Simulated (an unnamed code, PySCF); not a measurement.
Dy(HCS2)3 in two programs

Dy(HCS2)3 (singlet in the valence; each metal's 4f electrons, 9 of them, lie in its core potential, out of spins and levels), relaxed with PySCF 2.14.0, RKS BP86, Dy lcecp-1-SVP with ECP55, S def2-SVP, C def2-SVP, H def2-SVP; non-relativistic Hamiltonian with scalar-relativistic core potentials where named; density fitting; no spin-orbit coupling:

```xyz
13

Dy    0.0000    0.0000    0.0000
S     2.3489   -0.6093    1.4068
S     2.3489    0.6093   -1.4068
C     3.0918    0.0000    0.0000
H     4.2031    0.0000    0.0000
S    -0.6468    2.3388    1.4068
S    -1.7021    1.7296   -1.4068
C    -1.5459    2.6776    0.0000
H    -2.1015    3.6400    0.0000
S    -1.7021   -1.7296    1.4068
S    -0.6468   -2.3388   -1.4068
C    -1.5459   -2.6776    0.0000
H    -2.1015   -3.6399    0.0000
```

There the HOMO–LUMO gap is 2.72 eV. The 4f levels lie in the core potential and are missing.

The same geometry by the unnamed code (PBE, PAW with the 4f shell of lanthanides and the 5f shell of actinides in the valence, a periodic box with 9 Å of vacuum; gaps over both spins; site moments in spheres, but by Gaussian weights under spin-orbit coupling, so that the two can't be compared; unpaired electrons at the start: 5, along z under spin-orbit coupling; the open shells may stand above their lowest state):

| spin-orbit coupling | U on f (eV) | gap (eV) | spin moment on Dy1 (μB) | orbital moment of its f shell (μB) | largest force component (eV/Å) |
| --- | --- | --- | --- | --- | --- |
| without | 5 | 2.12 | 4.97 | – | 0.45 |

(1) What does the run without spin-orbit coupling and with U = 0 eV give?

Semilocal functionals tend to give orbital moments well under those of Hund's rules.

Without U the plane-wave gap ends on 4f levels, which the Gaussian run lacks; U moves filled and empty 4f levels apart, though the lowest empty ones can remain 4f.

The spin-orbit runs use fully relativistic datasets of their own, so changes of a few hundredths of an eV needn't come from the coupling.

An lcecp potential fixes the number of 4f electrons, so in runs with it no electron can move into or out of that shell.

## Answers

(1) gap (eV): 0.39, spin moment on Dy1 (μB): 4.80, largest force component (eV/Å): 0.47. It took 2.9 min on 4 threads of Intel(R) Xeon(R) Platinum 8488C (Sapphire Rapids), on a shared host, peak memory 2.3 GiB.
